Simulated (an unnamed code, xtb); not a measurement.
One start relaxed at several levels (xtb for GFN2-xTB, else the unnamed code in def2-TZVP; the unnamed code runs restricted): C5H10, drawn as C/C=C\CC.

```xyz
15

C      0.8632    -0.8164     0.2643
C      0.6314     0.5930     0.7464
C     -0.0609     1.5224     0.0642
C     -0.6596     1.2883    -1.2926
C     -0.2855    -1.7313     0.6769
H      1.0025    -0.8489    -0.8369
H      1.7990    -1.1975     0.7263
H      1.0423     0.8674     1.7139
H     -0.1817     2.5054     0.5102
H     -1.1792     2.2087    -1.6321
H      0.1370     1.0459    -2.0265
H     -1.3996     0.4632    -1.2537
H     -0.3907    -1.7403     1.7830
H     -0.0775    -2.7660     0.3322
H     -1.2406    -1.3937     0.2241
```
Charge 0, spin multiplicity 1.

Bonds are judged by distance (1.2 times the sum of covalent radii, 1.32 for bridging hydrogen, 1.5 where pieces are held stiffly; atoms across a flat four-ring of two O, N, S or halogen bridges, and doubly bridged s-block atoms, are not joined).

```
level        first stationary point  lowering from it (kcal/mol)  final structure  point group   C–C bonds (Å)   C–H bonds (Å)  lowest mode (cm⁻¹)  rough cost (core-s, shared machine)
-----------  ----------------------  ---------------------------  ---------------  -----------  --------------  --------------  ------------------  -----------------------------------
GFN2-xTB                    minimum                          0.0       same bonds           C1  1.324 to 1.529  1.084 to 1.094                  27                                    -
PBE0-D3(BJ)                 minimum                          0.0       same bonds           C1  1.330 to 1.525  1.088 to 1.097                  53                                 1000
```

GFN2-xTB: Another start of this set ends 6.45 kcal/mol lower at this level (CC1(C)CC1; C2v).
PBE0-D3(BJ): Another start of this set ends 1.34 kcal/mol lower at this level (C=C(C)CC; C1).
